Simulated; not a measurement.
The same substitution along the group F, Cl, Br.

Program: an electronic-structure code. Geometries: PBE0-D4/def2-TZVP. ΔE: electronic, gas phase. CBS: MP2 limit from def2 TZ/QZ plus the TZ coupled-cluster correction, frozen cores. Functionals use def2-TZVPP. B3LYP here is the variant with VWN-RPA as its local correlation; programs differ in this. For Br outer-core shells are correlated without core-valence functions, which leaves a few kJ/mol of doubt a bond. Scalar relativity is left out up to krypton. Each species was taken in one conformer, which may not be the lowest.

| reaction | B3LYP-D4 (kJ/mol) | PBE-D4 (kJ/mol) | MP2/CBS(def2) (kJ/mol) | CCSD(T)/CBS(def2) (kJ/mol) |
| --- | --- | --- | --- | --- |
| `CCC(C)F` + `OBS` → `COBS` + `CCCF` | 60 | 65 | 74 | 70 |
| `CCC(C)Cl` + `OBS` → `COBS` + `CCCCl` | 54 | 59 | 70 | 64 |
| `CCC(C)Br` + `OBS` → `COBS` + `CCCBr` | 53 | 57 | 70 | 63 |

Largest T1 diagnostic: 0.013, for `OBS`.

Wall-clock times of runs on species here: PBE0-D4/def2-TZVP vibrational analysis (7 runs), 20 s to 3.3 min each. They ran on 2 to 4 threads of various AMD EPYC, Arm Neoverse and Intel Xeon processors (where recorded), plus one NVIDIA H100 GPU for one of the runs. Some shared hosts and GPUs; development build.
